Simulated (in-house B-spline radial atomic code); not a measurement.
At⁷⁺. Computed with a B-spline radial atomic code. Model: all-electron spherical atom, spin shells full or empty, radial basis limit, no spin-orbit coupling, Breit or QED, empty-state partial waves extrapolated as (l+1/2)^-4, RPA, G0W0 and static COHSEX of the highest shell as one setting changes (uncorrelated shells keep exact exchange).

Without the two-electron picture change, core correlation of heavy ions comes too large.

Given: element At; charge 7; filled core Xe; hamiltonian one-electron scalar X2C; mean-field start Hartree-Fock; highest l of empty states 9; nuclear rms radius 5.5391 fm; highest mean-field shell 5d.

Shell: 4f 7 7, 5d 5 5 (electrons up and down).

```json
{"natural log step of frequency grid": "0.25", "RPA correlation energy (hartree)": "-6.7508", "G0W0 level (eV)": "-133.69", "G0W0 minus most complete (meV)": "0", "RPA minus most complete (millihartree)": "0", "linearised minus solved G0W0 (meV)": "0"}
{"natural log step of frequency grid": "0.4", "RPA correlation energy (hartree)": "-6.7508", "G0W0 level (eV)": "-133.69", "G0W0 minus most complete (meV)": "0", "RPA minus most complete (millihartree)": "0", "linearised minus solved G0W0 (meV)": "0"}
{"natural log step of frequency grid": "0.6", "RPA correlation energy (hartree)": "-6.7508", "G0W0 level (eV)": "-133.69", "G0W0 minus most complete (meV)": "0", "RPA minus most complete (millihartree)": "0", "linearised minus solved G0W0 (meV)": "0"}
{"natural log step of frequency grid": "0.9", "RPA correlation energy (hartree)": "-6.7508", "G0W0 level (eV)": "-133.69", "G0W0 minus most complete (meV)": "0", "RPA minus most complete (millihartree)": "0", "linearised minus solved G0W0 (meV)": "0"}
{"natural log step of frequency grid": "1.3", "RPA correlation energy (hartree)": "?", "G0W0 level (eV)": "?", "G0W0 minus most complete (meV)": "?", "RPA minus most complete (millihartree)": "?", "linearised minus solved G0W0 (meV)": "?"}
{"natural log step of frequency grid": "1.8", "RPA correlation energy (hartree)": "?", "G0W0 level (eV)": "?", "G0W0 minus most complete (meV)": "?", "RPA minus most complete (millihartree)": "?", "linearised minus solved G0W0 (meV)": "?"}
{"natural log step of frequency grid": "2.5", "RPA correlation energy (hartree)": "-6.7331", "G0W0 level (eV)": "-133.69", "G0W0 minus most complete (meV)": "1.4", "RPA minus most complete (millihartree)": "17.8", "linearised minus solved G0W0 (meV)": "0"}
{"natural log step of frequency grid": "3.5", "RPA correlation energy (hartree)": "-6.8064", "G0W0 level (eV)": "-134", "G0W0 minus most complete (meV)": "-312.7", "RPA minus most complete (millihartree)": "-55.6", "linearised minus solved G0W0 (meV)": "-0.1"}
```

Q: What follows for natural log step of frequency grid = 1.3?

A: RPA correlation energy -6.7524 hartree; G0W0 level -133.69 eV; G0W0 minus most complete -0.2 meV; RPA minus most complete -1.5 millihartree; linearised minus solved G0W0 0 meV.

Q: What follows for natural log step of frequency grid = 1.8?

A: RPA correlation energy -6.767 hartree; G0W0 level -133.7 eV; G0W0 minus most complete -13 meV; RPA minus most complete -16.2 millihartree; linearised minus solved G0W0 0 meV.

Run times: 8 timed runs behind this took 2.6 to 11 s of wall time each (median 4 s), on one thread of Arm Neoverse N1. The hosts were shared, so the times are rough.
